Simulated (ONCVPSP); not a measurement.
**Pseudopotential generation for lead: ONCV, PBE, scalar-relativistic.**

```
Element                 : Pb (Z = 82)
Generator               : ONCVPSP 4.0.1
Type                    : optimised norm-conserving Vanderbilt (ONCV)
Functional              : PBE
Relativity              : scalar-relativistic
Frozen core             : [Xe] 4f14
Valence charge          : 14
Reference configuration : 5d10 6s2 6p2
Partial waves           : 6s: rc 1.90 bohr, ncon 3, nbas 7, qcut 4.1 1/bohr, 2 projectors, debl 2.7 Ha; 6p: rc 2.65 bohr, ncon 4, nbas 7, qcut 2.6 1/bohr, 2 projectors, debl 0.9 Ha; 5d: rc 1.20 bohr, ncon 4, nbas 7, qcut 7 1/bohr, 2 projectors, debl 1.4 Ha
Local potential         : polynomial inside 1.00 bohr (lpopt 5, dvloc0 0 Ha)
Core correction         : none
```

All-electron outer shells of the reference configuration (PBE, scalar-relativistic, ld1.x):

| shell | level (eV) | outermost node (bohr) | outermost maximum (bohr) |
| --- | --- | --- | --- |
| 4f | -132.89 | – | 0.35 |
| 5p | -85.83 | 0.49 | 0.88 |
| 5d | -21.18 | 0.52 | 1.07 |
| 6s | -12.04 | 1.01 | 1.95 |
| 6p | -3.50 | 1.18 | 2.67 |

Does this generation succeed?

No. ONCVPSP 4.0.1 stopped with "ERROR pspot: first pseudo wave function has node, program will stop": the optimised pseudo-wave of the first projector has a node, so the radial equation cannot be inverted for a potential. It happened in the s channel.

Cost: the ONCVPSP run behind this lasted 0.35 s of wall time on one thread (processor not recorded).
